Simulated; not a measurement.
Consider the redistribution: `CC(C)(C)[CH2][Ga]([F])[F]` + `[SiH3][SeH]` → `[F][Ga]([F])[SeH]` + `CC(C)(C)C[SiH3]`.

Computed with an electronic-structure code on PBE0-D4/def2-TZVP structures; ΔE is electronic, products minus reactants. CCSD(T)/CBS is the MP2 limit (def2-TZVPP, def2-QZVPP) plus CCSD(T) − MP2 in def2-TZVPP, frozen cores. DFT in def2-TZVPP. For Ga, Se outer-core shells are correlated without core-valence functions, which leaves a few kJ/mol of doubt a bond. Scalar relativity is left out up to krypton. One conformer a species, not always the lowest.

Task: Is it downhill or uphill in electronic energy at CCSD(T)/CBS, and by how much? (Best estimate.)

Result: Computed: Downhill: ΔE = -16.6 kJ/mol.

Task: What do these levels give: BLYP-D4, PBE0-D4, r2SCANh-D4, r2SCAN0-D4, PBE, revPBE, r2SCAN, MP2/def2-SVP, CCSD/def2-SVP, CCSD(T)/def2-TZVPP, MP2/def2-QZVPP, SCS-MP2/def2-QZVPP? (Estimate.)

Result: The calculation gave: BLYP-D4 -21.3, PBE0-D4 -22.3, r2SCANh-D4 -23.2, r2SCAN0-D4 -24.1, PBE -19.8, revPBE -20.0, r2SCAN -22.5, MP2/def2-SVP -28.8, CCSD/def2-SVP -30.3, CCSD(T)/def2-TZVPP -22.9, MP2/def2-QZVPP -17.7, SCS-MP2/def2-QZVPP -20.0 kJ/mol.

Largest T1 diagnostic among the species: 0.013.

From BLYP to BHLYP (50 % exact exchange), in def2-TZVPP and without D4, ΔE moves by −5.0 kJ/mol. At CCSD(T), def2-SVP lies −13.8 kJ/mol from the extrapolated value and def2-TZVPP −6.3 kJ/mol. Leaving LDA and LC-ωPBE aside and taking each functional with its dispersion term where it has one, the values, not all of them listed here, spread over 6.7 kJ/mol, from B97M-V to PBE-D4.

Wall times of runs on species here (5 to 20 atoms): BLYP-D4/def2-TZVPP single point (4 runs), 0.95 to 4.3 s each on 2 to 4 threads, plus one NVIDIA H100 GPU for 2 of the runs; PBE0-D4/def2-TZVP vibrational analysis (2 runs), 33 s to 2.5 min each on 2 threads. The processor was AMD EPYC 7R13 (where recorded). Some hosts and some GPUs were shared, so the times are rough. The program was a development build.
